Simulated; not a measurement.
All-electron atom: Se+ in [Ar] 3d10 4s2 4p2.75 5s0.25 (fractional occupations, a model configuration).

All-electron calculation, Dirac Kohn-Sham, exchange-only PBE, spin-unpolarised, spherical densities, finite nucleus; open shells fill j = l - 1/2 first; Fermi nuclear charge, rms radius 4.14 fm. Program: a radial shooting solver on a logarithmic mesh with Libxc functionals.

Energy parts (Ry):
part                    energy
total              -4856.06094
kinetic             4975.47850
electron-nucleus  -11703.57299
Hartree             2043.90653
exchange            -171.87298

Orbitals (lengths in bohr, moments of r in powers of bohr; r(max) is where P^2 peaks):
| orbital | occ. | eigenvalue (Ry) | <1/r> | r(max) | <r^4> | small-component weight |
|---|---|---|---|---|---|---|
| 1s1/2 | 2 | -919.6644 | 34.56 | 0.02880 | 0.00001763 | 1.52e-02 |
| 2s1/2 | 2 | -118.8581 | 7.684 | 0.1646 | 0.003544 | 2.98e-03 |
| 2p1/2 | 2 | -106.7176 | 7.651 | 0.1296 | 0.002454 | 2.97e-03 |
| 2p3/2 | 4 | -103.6472 | 7.414 | 0.1327 | 0.002643 | 2.91e-03 |
| 3s1/2 | 2 | -16.44481 | 2.499 | 0.5023 | 0.2304 | 7.06e-04 |
| 3p1/2 | 2 | -12.29467 | 2.378 | 0.4946 | 0.2716 | 6.55e-04 |
| 3p3/2 | 4 | -11.86266 | 2.321 | 0.5032 | 0.2916 | 6.37e-04 |
| 3d3/2 | 4 | -4.71086 | 2.041 | 0.4509 | 0.5465 | 5.13e-04 |
| 3d5/2 | 6 | -4.64504 | 2.026 | 0.4536 | 0.5620 | 5.08e-04 |
| 4s1/2 | 2 | -1.97561 | 0.7624 | 1.489 | 19.10 | 1.03e-04 |
| 4p1/2 | 2 | -1.15165 | 0.6267 | 1.721 | 44.66 | 7.18e-05 |
| 4p3/2 | 0.75 | -1.11863 | 0.6140 | 1.752 | 48.06 | 6.95e-05 |
| 5s1/2 | 0.25 | -0.41733 | 0.2553 | 4.429 | 1205 | 1.55e-05 |
| 5p1/2 | 0 | -0.27937 | 0.2025 | 5.655 | 3065 | 1.06e-05 |
| 5p3/2 | 0 | -0.27551 | 0.2002 | 5.736 | 3203 | 1.05e-05 |
| 4d3/2 | 0 | -0.27400 | 0.2748 | 3.688 | 1293 | 1.47e-05 |
| 4d5/2 | 0 | -0.27309 | 0.2735 | 3.708 | 1311 | 1.46e-05 |

The highest occupied level is 5s1/2 at -5.678 eV. The electron density at the nucleus is 3.977e+04 e/bohr^3. The density falls to 0.001 e/bohr^3 at r = 4.04 bohr.

The run behind this took 0.15 s (wall time) on one thread (processor not recorded).
